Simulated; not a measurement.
`C[O][Zn][CH3]` + `[OH][GeH2][SeH]` → `C[O][GeH2][SeH]` + `C[O][ZnH]`  (substitution at a C–Zn bond)

Isolated molecules relaxed with PBE0-D4/def2-TZVP; ΔE leaves out vibrations. CCSD(T)/CBS is the MP2 limit (def2-TZVPP, def2-QZVPP) plus CCSD(T) − MP2 in def2-TZVPP, frozen cores. Functionals use def2-TZVPP. B3LYP here is the variant with VWN-RPA as its local correlation; programs differ in this. For Ge, Se outer-core shells are correlated without core-valence functions, which leaves a few kJ/mol of doubt a bond. Scalar relativity is left out up to krypton. One conformer a species, not always the lowest.

`C[O][Zn][CH3]`:

```xyz
10

C     1.462    1.486    0.975
O     1.278    0.593   -0.081
Zn   -0.135   -0.413   -0.457
C    -1.584   -1.557   -0.987
H     0.752    2.325    0.953
H     2.470    1.915    0.912
H     1.375    1.008    1.962
H    -2.285   -1.695   -0.162
H    -1.208   -2.538   -1.285
H    -2.126   -1.125   -1.830
```

`[OH][GeH2][SeH]`:

Z-matrix (Å, degrees):
```
Ge
Se 1 2.352
O 1 1.777 2 110.9
H 1 1.538 2 104.8 3 120.1
H 1 1.530 2 112.4 3 -115.9
H 2 1.469 1 92.5 3 65.8
H 3 0.960 1 112.1 2 47.3
```

`C[O][GeH2][SeH]`:

Z-matrix (Å, degrees):
```
C
O 1 1.409
H 1 1.092 2 107.8
H 1 1.097 2 111.9 3 119.2
H 1 1.098 2 112.0 3 -119.0
Ge 2 1.774 1 119.0 3 -179.2
Se 6 2.353 2 111.2 1 59.4
H 6 1.539 2 109.9 1 -56.5
H 6 1.530 2 104.1 1 -179.8
H 7 1.469 6 92.4 2 69.7
```

`C[O][ZnH]`:

Cartesian coordinates in Å:
```
C -0.067 -0.306 -1.002
O 0.489 0.532 -0.033
Zn 0.197 0.613 1.710
H 0.356 -0.051 -1.980
H -1.158 -0.200 -1.081
H 0.150 -1.368 -0.820
H 0.033 0.780 3.206
```

```csv
level,ΔE (kcal/mol),difference from CCSD(T)/CBS
PBE-D4,19.0,-1.3
r2SCAN-D4,19.2,-1.1
PBE0-D4,19.0,-1.3
B3LYP-D4,17.6,-2.7
ωB97X-V,17.7,-2.6
ωB97M-V,18.8,-1.5
B2PLYP,19.4,-0.9
PBE,19.8,-0.5
r2SCAN,19.4,-0.9
PBE0,19.7,-0.6
B3LYP,18.8,-1.5
HF/def2-TZVPP,15.5,-4.8
MP2/def2-TZVPP,21.3,1.0
SCS-MP2/def2-TZVPP,19.4,-0.9
CCSD/def2-TZVPP,18.8,-1.5
CCSD(T)/def2-TZVPP,19.0,-1.3
HF/def2-QZVPP,15.6,-4.7
MP2/def2-QZVPP,22.1,1.8
SCS-MP2/def2-QZVPP,20.2,-0.1
HF/CBS(def2),15.7,-4.6
MP2/CBS(def2),22.6,2.3
CCSD/CBS(def2),20.1,-0.2
CCSD(T)/CBS,20.3,0
```

Largest T1 diagnostic among the species: 0.017.

In def2-TZVPP, CCSD(T) changes the Hartree–Fock value by +3.5 kcal/mol (the triples alone add +0.3 kcal/mol) and MP2 by +5.8 kcal/mol. The D4 term adds −1.2 kcal/mol with B3LYP and −0.7 kcal/mol with PBE0; it sums over pairs of atoms, weighted by their polarisabilities, and B3LYP, whose exchange is more repulsive, gets the larger term.

Wall times of runs on species here (7 to 10 atoms): PBE-D4/def2-TZVPP single point (4 runs), 1.8 to 5.5 s each on 2 threads; r2SCAN-D4/def2-TZVPP single point (4 runs), 3.1 to 14 s each on 2 threads; wB97X-V/def2-TZVPP single point (4 runs), 4.8 to 16 s each on 2 threads; MP2/def2-QZVPP single point (2 runs), 10 to 29 s each on 2 threads, plus one NVIDIA H100 GPU for one of the runs; PBE0-D4/def2-TZVP relaxation (4 runs), 15 to 45 s each on 2 threads, plus one NVIDIA H100 GPU for 2 of the runs; PBE0-D4/def2-TZVP vibrational analysis (3 runs), 59 s to 2.4 min each on 2 threads, plus one NVIDIA H100 GPU for one of the runs. They ran on AMD EPYC 7R13 or Arm Neoverse V1. The hosts and some GPUs were shared, so the times are rough. The program was a development build.
